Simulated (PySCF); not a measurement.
**Bonding in Cu(py)(SH)**

Cu(py)(SH), C₅H₆CuNS (singlet state).
Structure used (PBE0-D3(BJ)/def2-SVP), in Å, numbered top down from 1:
```
atom  x, y, z in Å
Cu1   -0.0677   -0.1625   -2.4418
N2     0.0252   -0.0961   -0.5241
C3     0.5904   -1.0976    0.1682
C4     0.6728   -1.0929    1.5548
C5     0.1495   -0.0095    2.2565
C6    -0.4365    1.0302    1.5383
C7    -0.4778    0.9483    0.1524
H8     0.9878   -1.9297   -0.4179
H9     1.1423   -1.9319    2.0711
H10    0.1975    0.0240    3.3472
H11   -0.8603    1.9009    2.0414
H12   -0.9285    1.7433   -0.4466
S13   -0.1698   -0.2699   -4.5755
H14   -0.8445    0.8995   -4.6806
```

Bond orders from the PBE0/pcSseg-1 (pcSseg-2 on Cu) density (PySCF). Geometry: PBE0-D3(BJ)/def2-SVP; no solvent, vibrations or thermal averaging.

Task: Set the Mayer orders of the bonds beside their lengths.

Result: 
```json
{"bond": "Cu1–N2", "length (Å)": "1.921", "Mayer order": "0.252"}
{"bond": "Cu1–S13", "length (Å)": "2.139", "Mayer order": "1.013"}
{"bond": "N2–C3", "length (Å)": "1.342", "Mayer order": "1.301"}
{"bond": "N2–C7", "length (Å)": "1.342", "Mayer order": "1.302"}
{"bond": "C3–C4", "length (Å)": "1.389", "Mayer order": "1.421"}
{"bond": "C3–H8", "length (Å)": "1.093", "Mayer order": "0.961"}
{"bond": "C4–C5", "length (Å)": "1.393", "Mayer order": "1.413"}
{"bond": "C4–H9", "length (Å)": "1.091", "Mayer order": "0.960"}
{"bond": "C5–C6", "length (Å)": "1.393", "Mayer order": "1.412"}
{"bond": "C5–H10", "length (Å)": "1.092", "Mayer order": "0.969"}
{"bond": "C6–C7", "length (Å)": "1.389", "Mayer order": "1.422"}
{"bond": "C6–H11", "length (Å)": "1.091", "Mayer order": "0.960"}
{"bond": "C7–H12", "length (Å)": "1.093", "Mayer order": "0.962"}
{"bond": "S13–H14", "length (Å)": "1.354", "Mayer order": "0.929"}
```

Task: Sum the orders of all bonds at each heavy atom with more than one neighbour.

Result: Cu1 1.265, N2 2.855, C3 3.683, C4 3.794, C5 3.794, C6 3.794, C7 3.686, S13 1.942. Orders between atoms that aren't bonded are not in these sums.

Mayer orders depend on the basis set.

The run behind these numbers computed NMR shieldings as well. The run took 3.1 min wall, 2.6 min CPU (grids of density and orbitals included) on an Intel Xeon at 2.50 GHz with one thread, shared host with 64 logical CPUs at a one-minute load of 58, and the process peaked at 1.2 GiB of memory.
